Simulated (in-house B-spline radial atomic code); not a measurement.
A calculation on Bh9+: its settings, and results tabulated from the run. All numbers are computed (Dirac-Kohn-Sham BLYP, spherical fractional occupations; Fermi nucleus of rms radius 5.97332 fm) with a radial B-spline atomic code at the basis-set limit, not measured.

Command:
```bash
python run_scf.py task.json out
```
Settings (nuclear radius in fm, mass in u):
```
Z                107
configuration    [Rn] 5f12
hamiltonian      dirac
method           b88,lyp
spin_polarised   False
nucleus          fermi
rms_radius       5.97332
atomic_mass      270.13337
speed_of_light   137.035999084
```

Output (hartree, bohr):
```
 radial grid: 66 intervals, B-splines of order 8, outer radius 19.7938 bohr

 iter        energy (Eh)    residual
    1      -41725.290672    3.00e+00
    2      -41753.991217    1.10e+00
    3      -41772.749155    2.53e-01
    4      -41773.558946    7.52e-02
    5      -41773.626909    2.97e-02
    6      -41773.636017    5.19e-03
    7      -41773.636379    1.61e-03
    8      -41773.636448    6.68e-05
    9      -41773.636448    7.51e-07

 total energy                    -41773.63645
 kinetic                           56848.9095
 electron-nucleus                -112615.4026
 Hartree                           14629.9457
 exchange-correlation               -637.0890

 first-order corrections (not in the total)
   Gaunt                            74.2081
   retardation                      -7.6190
   frequency dependence             -2.0555
   self-energy                      68.3938
   Uehling                         -22.2768
   Wichmann-Kroll                    1.3665
   recoil                            0.0432

 orbital      occ     eigenvalue          <r>       <r^2>       <1/r>     <1/r^3>     <1/r^2>       r_max    small
 1s1/2      2.000     -6225.2743    0.0106997 0.000165242     166.147           -     87125.9    0.005947  1.83e-01
 2s1/2      2.000     -1241.2552    0.0439414  0.00236641     43.7895           -     16293.2     0.03779  4.47e-02
 2p1/2      2.000     -1206.7467    0.0345406  0.00155421      44.119           -     5720.34     0.02538  4.52e-02
 2p3/2      4.000      -898.3484    0.0470513   0.0027042     27.2183     62102.8     1025.07     0.03651  3.52e-02
 3s1/2      2.000      -331.7709     0.115717    0.015511     15.5321           -     3963.55      0.1081  1.56e-02
 3p1/2      2.000      -315.1693     0.107419   0.0136368     15.5206           -     1469.74     0.09875  1.57e-02
 3p3/2      4.000      -241.3924     0.129716   0.0196134       11.02     16504.7     267.943      0.1204  1.27e-02
 3d3/2      4.000      -215.3403     0.110833   0.0144303     10.9228     2980.51     151.767     0.09141  1.26e-02
 3d5/2      6.000      -202.0228     0.117049   0.0159666      10.188     2063.51     127.733     0.09684  1.20e-02
 4s1/2      2.000       -95.7124      0.24866   0.0700359     6.63911           -     1142.43      0.2393  6.01e-03
 4p1/2      2.000       -87.7338     0.244547   0.0683321     6.55043           -     422.007      0.2338  5.92e-03
 4p3/2      4.000       -67.1022     0.285903   0.0929099     5.01549     4729.48     78.6352      0.2739  4.79e-03
 4d3/2      4.000       -54.6161     0.277961   0.0890024     4.84699     828.035     43.2917        0.26  4.56e-03
 4d5/2      6.000       -51.1269     0.289298   0.0961759      4.5858      553.92     36.5657      0.2707  4.32e-03
 5s1/2      2.000       -27.2606     0.496426    0.275835     3.05476           -     334.404        0.48  2.21e-03
 5p1/2      2.000       -23.7949     0.506753    0.288707     2.94958           -     119.663      0.4862  2.10e-03
 5p3/2      4.000       -18.0829     0.589478    0.390002     2.35676     1303.61     22.5509      0.5631  1.65e-03
 4f5/2      6.000       -34.6976     0.269406     0.08396     4.36456      148.21     22.8741      0.2229  3.97e-03
 4f7/2      8.000       -33.6912     0.274732   0.0871576     4.26692     135.414     21.7404      0.2274  3.87e-03
 5d3/2      4.000       -13.0076     0.629512    0.449038     2.15137     203.152     11.4228      0.5865  1.43e-03
 5d5/2      6.000       -12.1707     0.655141    0.486083     2.04539     133.259     9.63156       0.609  1.33e-03
 6s1/2      2.000        -8.2615      1.01728     1.14963     1.36312           -     81.1721      0.9622  6.46e-04
 6p1/2      2.000        -7.0443      1.08417      1.3088     1.26417           -     26.8341       1.014  5.69e-04
 6p3/2      4.000        -5.8125      1.26652     1.78135     1.03593     276.957     5.09793       1.187  4.29e-04
 5f5/2      5.143        -6.2838     0.780999    0.707884     1.66171     25.1046     4.63977      0.6712  9.23e-04
 5f7/2      6.857        -6.1192     0.797531    0.738015     1.62276     22.5698     4.38092      0.6842  8.89e-04
```

Time taken, with all properties: 2.3 s on 1 thread of x86-64 server CPU (shared host).

For the Dirac Hamiltonian the kinetic term is c α·p + (β - 1)c².
